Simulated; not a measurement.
**What each rung costs, and what it gives**

Saddle point of C3H8AlF, singlet (C₃H₈AlF ([CH3][CH2][Al]([CH3])[F]) → CH₄AlF ([CH3][AlH][F]) + C₂H₄ (C=C); bonds formed: Al1–H4; bonds broken: Al1–C2, C3–H4), PBE0-D4/def2-TZVP structure:

```
13
angstrom
Al -0.7185 0.3620 0.1524
C 0.8695 -0.7836 0.9729
C 0.1623 -1.7126 0.2111
H -1.1241 -1.0036 -0.7166
C -0.0582 1.8059 -0.9737
F -1.8267 0.5894 1.3756
H 1.8090 -0.3918 0.6040
H 0.6792 -0.7180 2.0385
H 0.5517 -2.0691 -0.7350
H -0.5667 -2.3667 0.6755
H -0.8743 2.2745 -1.5293
H 0.6692 1.4330 -1.6995
H 0.4277 2.5807 -0.3757
```

Barriers are electronic and count from the start structure reached by relaxing down the imaginary mode.

Program: an electronic-structure code. Basis: as named in each row. Cores are frozen in the correlated methods. B3LYP uses VWN-RPA correlation. Extrapolation: Hartree–Fock as exp(−7.88 √X), correlation as X^−2.97.

Times are rough, for one single point on 8 threads of a shared host (Oxide Virtual Turin-like).

The estimate by CCSD(T) at an estimated basis limit (MP2 extrapolated from triple and quadruple zeta, plus CCSD(T) − MP2 in triple zeta) is 161.9 kJ/mol.

```tsv
method	basis	time (s)	barrier (kJ/mol)	method less estimate
HF	STO-3G	under 1	371.0	209.1
PBE-D4	STO-3G	under 1	254.2	92.3
SPW92	def2-SVP	under 1	131.7	-30.2
B3LYP-D4	6-31G	under 1	178.7	16.8
PBE-D4	def2-SVP	under 1	137.7	-24.2
PBE0-D4	def2-SVP	under 1	154.5	-7.5
SPW92	def2-TZVPP	1	132.4	-29.5
PBE-D4	def2-TZVPP	2	137.9	-24.0
BLYP-D4	def2-TZVPP	2	141.2	-20.7
B3LYP-D4	def2-TZVPP	2	152.6	-9.4
PBE0-D4	def2-TZVPP	2	152.2	-9.7
BHLYP-D4	def2-TZVPP	2	167.3	5.4
CAM-B3LYP-D4	def2-TZVPP	2	162.7	0.8
wB97M-V	def2-SVP	2	161.9	-0.1
r2SCAN-D4	def2-TZVPP	2	139.2	-22.8
r2SCAN0-D4	def2-TZVPP	3	151.8	-10.1
RPA on PBE	def2-TZVPP	3	155.5	-6.5
CCSD(T)	def2-SVP	3	168.1	6.2
B2PLYP	def2-TZVPP	4	160.1	-1.8
PBE-QIDH	def2-TZVPP	4	164.9	3.0
B97M-V	def2-TZVPP	4	142.9	-19.0
wB97X-V	def2-TZVPP	4	164.2	2.2
wB97M-V	def2-TZVPP	4	159.2	-2.7
MP2	def2-QZVPP	12	169.7	7.8
CCSD(T)	def2-TZVPP	65	161.8	-0.1
```

All methods are single points on the PBE0-D4 structures.

The T1 diagnostic stays at or below 0.015.

Such eliminations are a main way in which metal alkyl precursors decompose in metal-organic vapour deposition.

Labels in which every atom is bracketed show which atoms are joined, not bond orders.
